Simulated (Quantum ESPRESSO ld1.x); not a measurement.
The numbers below are computed, except where a source is named.
Q: The aim is neutral lawrencium in [Rn] 5f14 7s2 7p1. This ld1.x (Quantum ESPRESSO 7.5) run was made with `OMP_NUM_THREADS=1 ld1.x < ld1.in > ld1.out`. Can the result be used? Name any fault.

```
 &input
    zed=103.0,
    iswitch=1,
    rel=0,
    dft='XYZ',
    config='[Rn] 5f14 7s2 7p1',
    verbosity='high',
    prefix='ld1',
    max_out_wfc=37,
    file_charge='ld1.rho',
 /
```

Output (excerpt):

```
     Program LD1 v.7.5 starts

 %%%%%%%%%%%%%%%%%%%%%%%%%%%%%%%%%%%%%%%%%%%%%%%%%%%%%%%%%%%%%%%%%%%%%%%%%%%%%%
     Error in routine set_dft_from_name (1):
     XYZ: unrecognized dft
 %%%%%%%%%%%%%%%%%%%%%%%%%%%%%%%%%%%%%%%%%%%%%%%%%%%%%%%%%%%%%%%%%%%%%%%%%%%%%%

     stopping ...
```

A: No (refused). The line at issue: dft='XYZ'. The program stops in set_dft_from_name with "XYZ: unrecognized dft": the name is not a functional that the program knows. The sound input gives -33562.927 hartree.
